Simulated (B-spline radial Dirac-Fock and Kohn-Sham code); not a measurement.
**Magnetic form factor of the 4d shell of Db⁶⁶⁺**

System: the Db⁶⁶⁺ ion, 1s2 2s2 2p6 3s2 3p6 3d10 4s2 4p6 4d3 (predicted ground configuration).

The run's input, task.json:

```json
{"items": [{
  "Z": 105,
  "q": 66,
  "cfg": [[1, 0, 2], [2, 0, 2], [2, 1, 6], [3, 0, 2], [3, 1, 6], [3, 2, 10], [4, 0, 2], [4, 1, 6], [4, 2, 3]],
  "A": 268,
  "rrms": 5.9599,
  "do": ["scatter"],
  "s": [0.0, 0.04, 0.05, 0.06, 0.08, 0.09, 0.12, 0.15, 0.19, 0.24, 0.3, 0.38, 0.48, 0.6, 0.76, 0.96, 1.21, 1.52, 1.92, 2.41, 3.04, 3.84, 4.83],
  "pz": [0, 0.1, 0.2, 0.3, 0.4, 0.5, 0.6, 0.8, 1.0, 1.2, 1.4, 1.6, 1.8, 2.0, 2.5, 3.0, 4.0, 5.0, 7.0, 10.0, 15.0, 20.0, 30.0, 40.0, 60.0, 100.0],
  "hv_scatter": [2000, 5000, 8047.8, 10000, 30000, 50000, 200000, 500000]
}]}
```

Run with: `python xray_run.py task.json out`

Level of theory: Dirac-Fock orbitals of the configuration average with a finite nucleus; a radial atomic solver. ⟨j_K⟩ is the integral of the 4d radial density with the spherical Bessel function j_K(4πsr), s = sin θ/λ.

```
s (Å⁻¹)    ⟨j0⟩    ⟨j2⟩    ⟨j4⟩
      0  1.0000  0.0000  0.0000
   0.04  0.9991  0.0004  0.0000
   0.05  0.9986  0.0005  0.0000
   0.06  0.9980  0.0008  0.0000
   0.08  0.9965  0.0014  0.0000
   0.09  0.9956  0.0018  0.0000
   0.12  0.9921  0.0031  0.0000
   0.15  0.9878  0.0049  0.0000
   0.19  0.9804  0.0078  0.0000
   0.24  0.9689  0.0124  0.0001
    0.3  0.9518  0.0191  0.0001
   0.38  0.9236  0.0301  0.0003
   0.48  0.8806  0.0466  0.0008
    0.6  0.8191  0.0697  0.0019
   0.76  0.7240  0.1038  0.0047
   0.96  0.5930  0.1473  0.0109
   1.21  0.4271  0.1945  0.0237
   1.52  0.2452  0.2299  0.0469
```

Radial moments of the shell: ⟨r²⟩ = 0.07426, ⟨r⁴⟩ = 0.008032, ⟨r⁶⟩ = 0.001129 in powers of bohr.

Values without a named source are computed, but for edge energies of neutral atoms, which are taken from tables.
